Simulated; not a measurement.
Input (B3LYP-D3(BJ)/def2-TZVP):

Input:
```yaml
crystal:
  periodic: [false, false, false]
  atoms:
    - {symbol: Ag, position_ang: [-0.66232652, -0.51026914, -0.84020898]}
    - {symbol: F, position_ang: [0.63366820, 0.56691895, 0.83263927]}
basis:
  gaussian:
    orbitals: def2-TZVP
hamiltonian:
  xc: b3lyp
  dispersion: d3bj
total_charge: -1
magnetization: {spin_polarized: true, initial_magnetization: 1}
relax: {f_tol: 0.002, max_steps: 150}
```

Output:

```
Functional definition: B3LYP
integrals: 0.01 GiB planned
514 factors; their error is unknown
mean field: 0.20 GiB planned
mean field evaluation 1: about -6718.7773 eV, gradient 2.2e1 eV
mean field evaluation 2: about -6717.3102 eV, gradient 3.4e1 eV
mean field evaluation 4: about -6720.2733 eV, gradient 2.2e0 eV
mean field evaluation 8: about -6720.3214 eV, gradient 4.2e-2 eV
mean field evaluation 16: about -6720.3214 eV, gradient 4.7e-5 eV
mean field -6720.32142361 eV, -246.9672571201 hartree, gradient 4.7e-5 eV, S^2 0.752046; 0 other end points of the search recorded, 0 dependent functions left out
the calculation of the forces begins
reference -6720.32160248 eV, -246.9672636936 hartree; 15, 14 occupied and 56, 57 virtual orbitals, 514 factors
relax step   1: F+E_penalty+E_count = -6720.34961101 eV  Δ(F+E_penalty+E_count) = +0.000e0 eV  max|allowed force component| = 6.460e-1 eV/Å  Δτ_max = 0.0000 Å  (29 SCF iters, accepted)
these checks for a lower state are left out or cut short: starts, cluster_reference, orbital_swaps, neighbouring_geometries, increment
integrals: 0.01 GiB planned
514 factors; their error is unknown
mean field: 0.21 GiB planned
mean field -6720.46039781 eV, -246.9723643279 hartree, gradient 2.1e-5 eV, S^2 0.751839; 0 other end points of the search recorded, 0 dependent functions left out
the calculation of the forces begins
reference -6720.46057642 eV, -246.9723708915 hartree; 15, 14 occupied and 56, 57 virtual orbitals, 514 factors
relax step   2: F+E_penalty+E_count = -6720.48545856 eV  Δ(F+E_penalty+E_count) = -1.358e-1 eV  max|allowed force component| = 4.581e-2 eV/Å  Δτ_max = 0.1145 Å  (37 SCF iters, accepted)
these checks for a lower state are left out or cut short: starts, cluster_reference, orbital_swaps, neighbouring_geometries, increment
integrals: 0.01 GiB planned
514 factors; their error is unknown
mean field: 0.21 GiB planned
mean field evaluation 32: about -6720.4607 eV, gradient 2.1e-5 eV
mean field -6720.46069426 eV, -246.9723752222 hartree, gradient 2.1e-5 eV, S^2 0.751835; 0 other end points of the search recorded, 0 dependent functions left out
the calculation of the forces begins
reference -6720.46087274 eV, -246.9723817811 hartree; 15, 14 occupied and 56, 57 virtual orbitals, 514 factors
relax step   3: F+E_penalty+E_count = -6720.48573628 eV  Δ(F+E_penalty+E_count) = -2.777e-4 eV  max|allowed force component| = 1.275e-2 eV/Å  Δτ_max = 0.0058 Å  (32 SCF iters, accepted)
these checks for a lower state are left out or cut short: starts, cluster_reference, orbital_swaps, neighbouring_geometries, increment
integrals: 0.01 GiB planned
514 factors; their error is unknown
mean field: 0.21 GiB planned
mean field -6720.46071297 eV, -246.9723759097 hartree, gradient 2.1e-5 eV, S^2 0.751836; 0 other end points of the search recorded, 0 dependent functions left out
the calculation of the forces begins
reference -6720.46089147 eV, -246.9723824696 hartree; 15, 14 occupied and 56, 57 virtual orbitals, 514 factors
relax step   4: F+E_penalty+E_count = -6720.48575857 eV  Δ(F+E_penalty+E_count) = -2.229e-5 eV  max|allowed force component| = 2.526e-5 eV/Å  Δτ_max = 0.0012 Å  (34 SCF iters, accepted)
integrals: 0.01 GiB planned
514 factors; their error is unknown
mean field: 0.21 GiB planned
mean field -6720.46071297 eV, -246.9723759097 hartree, gradient 2.0e-5 eV, S^2 0.751836; 1 other end points of the search recorded, 0 dependent functions left out
the calculation of the forces begins
reference -6720.46089147 eV, -246.9723824696 hartree; 15, 14 occupied and 56, 57 virtual orbitals, 514 factors
Total energy: -6720.48593707 eV, -246.9733028784 hartree
Atom 0 at    -0.597335    -0.456250    -0.756319 Å, force     0.000020     0.000016     0.000025 eV/Å
Atom 1 at     0.568676     0.512900     0.748749 Å, force    -0.000020    -0.000016    -0.000025 eV/Å
Dipole moment:    -0.250712    -0.208383    -0.323615 e Å
```

The spin state was set by rule; other spins were not relaxed.
